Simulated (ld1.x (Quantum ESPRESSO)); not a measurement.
# Building the TM potential for Cr (Z = 24) (PBE, scalar-relativistic).

- Element: Cr
- Generator: ld1.x (Quantum ESPRESSO) 7.5
- Type: norm-conserving Troullier–Martins (Kleinman–Bylander form)
- Functional: PBE
- Relativity: scalar-relativistic
- Frozen core: [Ar]
- Valence charge: 6
- Reference configuration: 3d4 4s0 4p0 (charge +2)
- Partial waves: 4s (bound, empty): rc 2.05 bohr; 3d (bound): rc 1.10 bohr; 4p (bound, empty): rc 3.10 bohr
- Local potential: the p channel
- Core correction: Bessel-smoothed model core, default radius (core density twice the valence density)

Task: Does this generation succeed?

Result: No. ld1.x (Quantum ESPRESSO) 7.5 stopped with "run_pseudo: Errors in PS-KS equation": the pseudo-atom solver did not find the valence states with the expected number of nodes, which is the usual sign of a ghost state.

The calculation behind this lasted 0.28 s of wall time on one thread (processor not recorded).
